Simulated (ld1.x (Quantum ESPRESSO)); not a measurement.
## Logarithmic derivatives: barium (Ba), PAW

* Element: barium
* Generator: ld1.x (Quantum ESPRESSO) 7.5
* Type: PAW
* Functional: PBE
* Relativity: scalar-relativistic
* Frozen core: [Kr] 4d10
* Valence charge: 10
* Reference configuration: 5s2 5p6 5d0 6s0 6p0 (charge +2)
* Partial waves: 5s (bound): rcut 2.05, rcutus 2.40 bohr; 6s (bound, empty): rcut 2.05, rcutus 2.40 bohr; 5p (bound): rcut 2.70, rcutus 3.05 bohr; 6p (bound, empty): rcut 2.70, rcutus 3.05 bohr; 5d (bound, empty): rcut 3.70, rcutus 3.90 bohr; 5d channel at 4.25 Ry: rcut 3.70, rcutus 3.90 bohr
* Local potential: all-electron potential smoothed inside 3.40 bohr (lloc = -1)
* Core correction: Bessel-smoothed model core, default radius (core density twice the valence density)
* Augmentation charge: GAUSS, radius 2.30 bohr

The phase is arctan(r·u′/u) with u = r·R(r), unwrapped; energies in Ry, scanned from -5 to 5 Ry. A pole is an energy at which the radial function vanishes at the test radius. The pseudo phase is shifted by a multiple of π to meet the all-electron one at the reference energy, and phase errors are pseudo minus all-electron; the curves can meet again beyond the range given. Levels narrower than the energy grid can be missing from the lists of poles.

```tsv
channel	radius (bohr)	reference energy (Ry)	poles, all-electron	poles, pseudo	unbroken range about the reference energy with phases within 0.05 rad	phase error 1 Ry above the reference energy (rad)
s	4.24	-0.91	-3.37, -0.16, 3.46	-3.37, -0.16, 3.05	below 1.0	-0.002
p	4.24	-0.66	-2.25, 0.50, 4.30	-2.25, 0.47, 3.10	below 1.2	-0.005
d	4.24	-0.95	-0.76, 1.76	-0.74, 2.55	-1.0 to -0.5	+0.298
```

Phases in the d channel:

```json
{"E (Ry)": "-5.00", "all-electron": "1.455", "pseudo": "1.456"}
{"E (Ry)": "-4.74", "all-electron": "1.451", "pseudo": "1.453"}
{"E (Ry)": "-4.48", "all-electron": "1.447", "pseudo": "1.449"}
{"E (Ry)": "-4.22", "all-electron": "1.442", "pseudo": "1.444"}
{"E (Ry)": "-3.96", "all-electron": "1.437", "pseudo": "1.439"}
{"E (Ry)": "-3.70", "all-electron": "1.431", "pseudo": "1.433"}
{"E (Ry)": "-3.44", "all-electron": "1.424", "pseudo": "1.427"}
{"E (Ry)": "-3.18", "all-electron": "1.416", "pseudo": "1.419"}
{"E (Ry)": "-2.92", "all-electron": "1.406", "pseudo": "1.411"}
{"E (Ry)": "-2.66", "all-electron": "1.394", "pseudo": "1.400"}
{"E (Ry)": "-2.40", "all-electron": "1.379", "pseudo": "1.386"}
{"E (Ry)": "-2.14", "all-electron": "1.358", "pseudo": "1.368"}
{"E (Ry)": "-1.88", "all-electron": "1.329", "pseudo": "1.342"}
{"E (Ry)": "-1.62", "all-electron": "1.280", "pseudo": "1.298"}
{"E (Ry)": "-1.36", "all-electron": "1.168", "pseudo": "1.198"}
{"E (Ry)": "-1.10", "all-electron": "0.483", "pseudo": "0.560"}
{"E (Ry)": "-0.84", "all-electron": "-1.470", "pseudo": "-1.459"}
{"E (Ry)": "-0.58", "all-electron": "-1.696", "pseudo": "-1.655"}
{"E (Ry)": "-0.32", "all-electron": "-1.821", "pseudo": "-1.736"}
{"E (Ry)": "-0.06", "all-electron": "-1.998", "pseudo": "-1.804"}
{"E (Ry)": "0.20", "all-electron": "-2.481", "pseudo": "-1.887"}
{"E (Ry)": "0.46", "all-electron": "-3.788", "pseudo": "-2.022"}
{"E (Ry)": "0.72", "all-electron": "-4.356", "pseudo": "-2.320"}
{"E (Ry)": "0.98", "all-electron": "-4.532", "pseudo": "-3.139"}
{"E (Ry)": "1.24", "all-electron": "-4.618", "pseudo": "-4.038"}
{"E (Ry)": "1.50", "all-electron": "-4.672", "pseudo": "-4.375"}
{"E (Ry)": "1.76", "all-electron": "-4.712", "pseudo": "-4.520"}
{"E (Ry)": "2.02", "all-electron": "-4.747", "pseudo": "-4.603"}
{"E (Ry)": "2.28", "all-electron": "-4.781", "pseudo": "-4.661"}
{"E (Ry)": "2.54", "all-electron": "-4.821", "pseudo": "-4.711"}
{"E (Ry)": "2.80", "all-electron": "-4.875", "pseudo": "-4.763"}
{"E (Ry)": "3.06", "all-electron": "-4.966", "pseudo": "-4.832"}
{"E (Ry)": "3.32", "all-electron": "-5.185", "pseudo": "-4.970"}
{"E (Ry)": "3.58", "all-electron": "-6.131", "pseudo": "-5.540"}
{"E (Ry)": "3.84", "all-electron": "-7.324", "pseudo": "-7.250"}
{"E (Ry)": "4.10", "all-electron": "-7.595", "pseudo": "-7.593"}
{"E (Ry)": "4.36", "all-electron": "-7.696", "pseudo": "-7.695"}
{"E (Ry)": "4.62", "all-electron": "-7.749", "pseudo": "-7.746"}
{"E (Ry)": "4.88", "all-electron": "-7.784", "pseudo": "-7.779"}
```

Time and hardware: the calculation behind this took 2.6 s (wall time) on one thread (processor not recorded).
